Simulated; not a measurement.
Species: GeCl, charge 0, multiplicity 2. SMILES: [Cl][Ge]

Atoms: Ge1, Cl2. Bonds: Ge1-Cl2.

Optimised bond lengths (Å) and angles (degrees) at several levels: r2SCAN/def2-TZVP with the program; PBE0/def2-TZVP with the program; wB97X-V/def2-TZVP with the program.

| coordinate | r2SCAN/def2-TZVP | PBE0/def2-TZVP | wB97X-V/def2-TZVP |
|---|---|---|---|
| Ge1-Cl2 | 2.172 | 2.173 | 2.169 |
